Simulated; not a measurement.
`[CH3][Y]([CH3])[NH2]` + H₂O → `[CH3][Y]([CH3])[OH]` + NH₃  (formal hydrolysis of a Y–N bond)

Isolated molecules relaxed with PBE0-D4/def2-TZVP; ΔE leaves out vibrations. CCSD(T)/CBS is the MP2 limit (def2-TZVPP, def2-QZVPP) plus CCSD(T) − MP2 in def2-TZVPP, frozen cores. This one scheme is used for every species. Functionals use def2-TZVPP. B3LYP here is the variant with VWN-RPA as its local correlation; programs differ in this. HSE06 is defined as in plane-wave codes. Elements past krypton have def2 core potentials. For Y outer-core shells are correlated without core-valence functions, which leaves a few kJ/mol of doubt a bond. One conformer a species, not always the lowest.

`[CH3][Y]([CH3])[NH2]`:

```xyz
12

C     1.677   -1.433   -0.029
Y     0.082    0.272   -0.394
C    -2.183   -0.318   -0.066
N     0.657    2.287   -0.006
H     1.206   -2.393    0.228
H     2.359   -1.192    0.799
H     2.324   -1.633   -0.895
H    -2.433   -1.309   -0.470
H    -2.914    0.386   -0.485
H    -2.407   -0.372    1.010
H     1.596    2.629    0.169
H     0.037    3.076    0.138
```

H₂O:

```xyz
3

O    -0.204   -0.122   -0.308
H    -0.456    0.547    0.333
H     0.661   -0.425   -0.024
```

`[CH3][Y]([CH3])[OH]`:

Cartesian coordinates in Å:
```
C 1.951 0.606 -0.019
Y 0.095 -0.848 0.045
C -1.787 0.256 0.942
O -0.248 -1.877 -1.640
H 2.834 0.227 -0.548
H 1.665 1.538 -0.528
H 2.288 0.910 0.984
H -2.273 0.875 0.175
H -1.510 0.942 1.755
H -2.574 -0.401 1.337
H -0.442 -2.229 -2.504
```

NH₃:

```xyz
4

N    -0.262   -0.060    0.085
H     0.327    0.225    0.858
H     0.183   -0.858   -0.350
H    -0.248    0.693   -0.593
```

```
             level  ΔE (kJ/mol)  difference from CCSD(T)/CBS
       LDA (SPW92)        -79.9                         -3.4
            PBE-D4        -77.0                         -0.5
         revPBE-D4        -74.7                          1.8
           BLYP-D4        -81.0                         -4.5
         r2SCAN-D4        -79.9                         -3.4
            B97M-V        -83.1                         -6.6
           PBE0-D4        -75.9                          0.6
          B3LYP-D4        -80.3                         -3.8
        r2SCANh-D4        -79.3                         -2.8
        r2SCAN0-D4        -78.5                         -2.0
          HSE06-D4        -75.5                          1.0
          BHLYP-D4        -80.4                         -3.9
           ωB97M-V        -80.1                         -3.6
            B2PLYP        -81.4                         -4.9
          PBE-QIDH        -77.2                         -0.7
               PBE        -77.8                         -1.3
            revPBE        -76.1                          0.4
            r2SCAN        -80.2                         -3.7
              PBE0        -76.6                         -0.1
             B3LYP        -81.5                         -5.0
           r2SCANh        -79.6                         -3.1
           r2SCAN0        -78.8                         -2.3
             HSE06        -76.2                          0.3
             BHLYP        -81.7                         -5.2
         CAM-B3LYP        -84.4                         -7.9
           LC-ωPBE        -82.1                         -5.6
       HF/def2-SVP        -88.8                        -12.3
      MP2/def2-SVP        -92.8                        -16.3
     CCSD/def2-SVP        -91.2                        -14.7
  CCSD(T)/def2-SVP        -91.3                        -14.8
     HF/def2-TZVPP        -79.6                         -3.1
    MP2/def2-TZVPP        -78.1                         -1.6
SCS-MP2/def2-TZVPP        -78.4                         -1.9
   CCSD/def2-TZVPP        -76.5                          0.0
CCSD(T)/def2-TZVPP        -76.4                          0.1
     HF/def2-QZVPP        -79.8                         -3.3
    MP2/def2-QZVPP        -78.2                         -1.7
SCS-MP2/def2-QZVPP        -78.5                         -2.0
      HF/CBS(def2)        -79.9                         -3.4
    CCSD/CBS(def2)        -76.6                         -0.1
       CCSD(T)/CBS        -76.5                            0
```

Largest T1 diagnostic among the species: 0.013.

At CCSD(T), def2-SVP lies −14.8 kJ/mol from the extrapolated value and def2-TZVPP +0.1 kJ/mol. Leaving LDA and LC-ωPBE aside and taking each functional with its dispersion term where it has one, the values, not all of them listed here, spread over 9.0 kJ/mol, from CAM-B3LYP-D4 to revPBE-D4.

CCSD(T)/CBS has its own doubt, a few kJ/mol and more with outer-core shells, so smaller differences from it don't rank the levels.

Wall-clock times of runs on species here (3 to 12 atoms): revPBE-D4/def2-TZVPP single point (4 runs), 0.2 to 2.4 s each; PBE-D4/def2-TZVPP single point (4 runs), 0.25 to 2.9 s each; B3LYP-D4/def2-TZVPP single point (4 runs), 0.25 to 4.7 s each; CCSD(T)/def2-SVP single point (4 runs), 0.15 to 9.5 s each; wB97M-V/def2-TZVPP single point (4 runs), 0.55 to 14 s each; CCSD(T)/def2-TZVPP single point (4 runs), 0.3 s to 3.8 min each. They ran on 2 to 4 threads of AMD EPYC 7R13 or Arm Neoverse V1 (where recorded). Some hosts were shared, and the program was a development build.
